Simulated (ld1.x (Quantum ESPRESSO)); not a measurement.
Building the ultrasoft potential for magnesium (PBE, non-relativistic).

Mg, ultrasoft, made with ld1.x (Quantum ESPRESSO) 7.5 (PBE, non-relativistic). Core [Ne], reference 3s1.5 3p0.5. Waves: 3s (bound): rcut 1.70, rcutus 2.15 bohr; 3s channel at 0.05 Ry: rcut 1.70, rcutus 2.15 bohr; 3p (bound): rcut 3.00, rcutus 3.45 bohr; 3p channel at 0.25 Ry: rcut 3.00, rcutus 3.45 bohr; 3d channel at 0.05 Ry: rcut 2.85, rcutus 3.00 bohr; 3d channel at 2.65 Ry: rcut 2.85, rcutus 3.00 bohr. Local part: all-electron potential smoothed inside 1.90 bohr (lloc = -1). Core correction: none. Augmentation charge: PSQ, inside the norm-conserving radii.

What the tests gave:

- Largest excitation error: +104 meV (all-electron minus pseudo) for 3s0 3p1, out of 6 test configurations
- Lowest eigenvalue of the overlap operator: -0.75 (d channel); it is negative, so in a basis up to 400 Ry S is not positive definite and the file is unfit for use
- Density cutoff estimated by the generator: 125 Ry

The ghost test of this file was not conclusive. Its overlap operator is not positive definite in a basis up to 400 Ry (lowest eigenvalue d -0.75), so the file is unfit for use: the generalised eigenproblem breaks down once the basis is large enough, and its test numbers describe a broken file.

Generation and tests took about 1.1 s on one core of a shared server CPU.
